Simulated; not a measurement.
Starting geometry of a relaxation: C2H7Si (intended: SMILES C[SiH]C), every atom displaced at random, sigma 0.20 A.

```xyz
10

C     -1.4019     0.1493     0.6641
Si     0.3050    -0.6819     0.3386
C      1.7938     0.3094    -0.0979
H     -1.6386     0.4592    -0.6702
H     -2.4045    -0.6492    -0.0961
H     -1.9100     0.6489     0.8589
H     -0.2021    -1.7295    -0.7161
H      1.2388     0.7574    -1.0486
H      2.7172    -0.3418     0.3380
H      1.5022     1.0784     0.4292
```
Charge 0, spin multiplicity 2.

Describe the outcome of relaxing it with B3LYP (VWN5)/def2-TZVP, unrestricted.

After 12 energy evaluations the energy has fallen by 956.2 kJ/mol and the intended bonds are there. Against the start: Newly counted as bonds: C1–H4 (1.39 → 1.10 Å), C1–H5 (1.49 → 1.09 Å). The end point (Cs): minimum.

Final geometry:
```xyz
10

C     -1.5675     0.0617     0.1776
Si     0.0849    -0.8436     0.2767
C      1.5468     0.3160    -0.0023
H     -1.6925     0.5316    -0.8037
H     -2.4008    -0.6272     0.3282
H     -1.6355     0.8445     0.9359
H      0.1178    -1.9527    -0.7215
H      1.4832     0.7876    -0.9887
H      2.4924    -0.2267     0.0496
H      1.5711     1.1090     0.7481
```

At the end point <S²> = 0.75. Bonds are judged by distance (1.2 times the sum of covalent radii, 1.32 for bridging hydrogen, 1.5 where pieces are held stiffly; atoms across a flat four-ring of two O, N, S or halogen bridges, and doubly bridged s-block atoms, are not joined).

The first relaxation and Hessian took very roughly 6 core-minutes.
